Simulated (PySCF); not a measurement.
# Steps of a relaxation of Dy(HCS2)3

Dy(HCS2)3 (singlet in the valence; each metal's 4f electrons, 9 of them, lie in its core potential, out of spins and levels). PySCF 2.14.0, RKS BP86, Dy lcecp-1-SVP with ECP55, S def2-SVP, C def2-SVP, H def2-SVP; non-relativistic Hamiltonian with scalar-relativistic core potentials where named; density fitting; no spin-orbit coupling. Origin of the start: template. Columns: position (Å) and force (eV/Å). Energies are counted from the last step; some of the 13 steps are shown. Forces carry noise of the integration grid, about 0.01 to 0.03 eV/Å.

Run from Python with OMP_NUM_THREADS=4. Where DIIS fails, smearing, a level shift and second-order steps follow.
It took 2.7 min on 4 threads of Intel(R) Xeon(R) Platinum 8488C (Sapphire Rapids), on a shared host, from the converged density of the start.

```xyz
13
step 0  E = 0.250 eV
Dy    0.0000    0.0000    0.0000     0.00    0.00    0.00
S     2.4357   -0.3818    1.4247    -0.17   -0.27    0.97
S     2.4357    0.3818   -1.4247    -0.17    0.27   -0.97
C     3.2357    0.0000    0.0000    -0.71    0.00    0.00
H     4.3257    0.0000    0.0000     0.69    0.00    0.00
S    -0.8872    2.3003    1.4247     0.33   -0.02    0.98
S    -1.5485    1.9185   -1.4247    -0.15   -0.28   -0.98
C    -1.6178    2.8022    0.0000     0.35   -0.62    0.00
H    -2.1628    3.7462    0.0000    -0.35    0.60    0.00
S    -1.5485   -1.9185    1.4247    -0.15    0.28    0.98
S    -0.8872   -2.3003   -1.4247     0.33    0.02   -0.98
C    -1.6179   -2.8022    0.0000     0.35    0.62    0.00
H    -2.1629   -3.7462    0.0000    -0.35   -0.60    0.00
```

```xyz
13
step 4  E = 0.021 eV
Dy    0.0000    0.0000    0.0000     0.00    0.00    0.00
S     2.3698   -0.4321    1.4724    -0.06    0.00   -0.10
S     2.3698    0.4321   -1.4724    -0.06    0.00    0.10
C     3.1112    0.0000    0.0000     0.06    0.00    0.00
H     4.2235    0.0000    0.0000    -0.03    0.00    0.00
S    -0.8107    2.2684    1.4724     0.04   -0.07   -0.11
S    -1.5591    1.8363   -1.4724     0.03   -0.06    0.09
C    -1.5556    2.6944    0.0000    -0.03    0.05    0.00
H    -2.1117    3.6577    0.0000     0.01   -0.03    0.00
S    -1.5592   -1.8363    1.4724     0.03    0.06   -0.09
S    -0.8107   -2.2684   -1.4724     0.04    0.07    0.11
C    -1.5556   -2.6943    0.0000    -0.03   -0.05    0.00
H    -2.1118   -3.6577    0.0000     0.01    0.03    0.00
```

```xyz
13
step 8  E = 0.006 eV
Dy    0.0000    0.0000    0.0000     0.00    0.00    0.00
S     2.3362   -0.5632    1.4246     0.11   -0.01   -0.02
S     2.3362    0.5632   -1.4246     0.11    0.01    0.02
C     3.0874    0.0000    0.0000    -0.09    0.00    0.00
H     4.1990    0.0000    0.0000    -0.01    0.00    0.00
S    -0.6803    2.3048    1.4246    -0.06    0.09   -0.03
S    -1.6559    1.7416   -1.4246    -0.06    0.09    0.01
C    -1.5437    2.6738    0.0000     0.06   -0.09    0.01
H    -2.0995    3.6364    0.0000     0.01   -0.01    0.00
S    -1.6559   -1.7416    1.4246    -0.06   -0.09   -0.01
S    -0.6803   -2.3048   -1.4246    -0.06   -0.09    0.03
C    -1.5437   -2.6738    0.0000     0.05    0.09   -0.01
H    -2.0995   -3.6364    0.0000     0.01    0.01    0.00
```

Task: Where does the relaxation end?

Result: It converges at step 12 in D3:
```xyz
13
step 12  E = 0
Dy    0.0000    0.0000    0.0000
S     2.3489   -0.6093    1.4068
S     2.3489    0.6093   -1.4068
C     3.0918    0.0000    0.0000
H     4.2031    0.0000    0.0000
S    -0.6468    2.3388    1.4068
S    -1.7021    1.7296   -1.4068
C    -1.5459    2.6776    0.0000
H    -2.1015    3.6400    0.0000
S    -1.7021   -1.7296    1.4068
S    -0.6468   -2.3388   -1.4068
C    -1.5459   -2.6776    0.0000
H    -2.1015   -3.6399    0.0000
```

Task: How did the contacts change?

Result: 
```
       contact  start (Å)  end (Å)
 Dy1–S3 (HCS2)      2.847    2.805
 Dy1–S6 (HCS2)      2.847    2.805
Dy1–S10 (HCS2)      2.847    2.805
 Dy1–S2 (HCS2)      2.847    2.805
 Dy1–S7 (HCS2)      2.848    2.805
Dy1–S11 (HCS2)      2.848    2.805
```


An lcecp potential fixes the number of 4f electrons, so in runs with it no electron can move into or out of that shell.
